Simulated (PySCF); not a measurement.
Choosing a molecule for a target property.

Each SMILES stands for a single optimised conformer of the isolated species, non-relativistic unless stated; the electronic structure was computed with PySCF and density fitting.

Dipoles, sizes and rotational constants follow the conformer. The torsions of the flexible species, by atom-mapped SMILES:
- `[CH3:1][C@@H:2]([CH2:3][F:4])[SiH2:5][SiH3:6]`: C1–C2–C3–F4 69°, C1–C2–Si5–Si6 -56°
- `[CH3:1][CH2:2][SiH2:3][C@@H:4]([F:5])[SiH3:6]`: C1–C2–Si3–C4 179°, C2–Si3–C4–F5 -69°
- `[F:1][CH2:2][SiH2:3][CH2:4][CH2:5][SiH3:6]`: F1–C2–Si3–C4 -55°, C2–Si3–C4–C5 180°, Si3–C4–C5–Si6 -179°
- `[O:1]=[CH:2][CH2:3][C:4](=[O:5])[SiH2:6][CH2:7][Cl:8]`: O1–C2–C3–C4 -33°, C2–C3–C4–O5 -134°, C3–C4–Si6–C7 149°, C4–Si6–C7–Cl8 -69°

Question: Wanted: electronic spatial extent ⟨r²⟩ about the centre of nuclear charge between 1200 bohr² and 1400 bohr² (B3LYP/def2-SVPD) and smallest rotational constant above 0.7 GHz (GFN2-xTB), at GFN2-xTB geometries. Which candidate meets both?
A. `FC[SiH2]CC[SiH3]`
B. `C[C@@H](CF)[SiH2][SiH3]`
C. `CC[SiH2][C@@H](F)[SiH3]`
D. `O=C([SiH2]CCl)CC=O`

Answer: C. Computed values:
```csv
species,electronic spatial extent ⟨r²⟩ about the centre of nuclear charge,smallest rotational constant
C[C@@H](CF)[SiH2][SiH3],1073 bohr²,1.298 GHz
CC[SiH2][C@@H](F)[SiH3],1265 bohr²,1.011 GHz
O=C([SiH2]CCl)CC=O,1543 bohr²,0.747 GHz
FC[SiH2]CC[SiH3],1638 bohr²,0.678 GHz
```

Question: Wanted: dipole moment below 1.7 D (B3LYP/def2-SVPD) and HOMO–LUMO gap below 7.9 eV (B3LYP/def2-SVPD), at GFN2-xTB geometries. Which candidate meets both?
A. `C[C@@H](CF)[SiH2][SiH3]`
B. `O=C([SiH2]CCl)CC=O`
C. `FC[SiH2]CC[SiH3]`
D. `CC[SiH2][C@@H](F)[SiH3]`

Answer: C. Computed values:
```csv
species,dipole moment,HOMO–LUMO gap
CC[SiH2][C@@H](F)[SiH3],1.47 D,7.95 eV
FC[SiH2]CC[SiH3],1.62 D,7.67 eV
C[C@@H](CF)[SiH2][SiH3],1.87 D,7.85 eV
O=C([SiH2]CCl)CC=O,3.24 D,4.82 eV
```

Run times: 4 timed runs behind this (TDDFT B3LYP/def2-SVPD; inputs of 15 to 17 atoms) took 51 to 81 s of wall time each, on one thread of Arm Neoverse N1 or Arm Neoverse V1. The hosts were shared, so the times are rough.
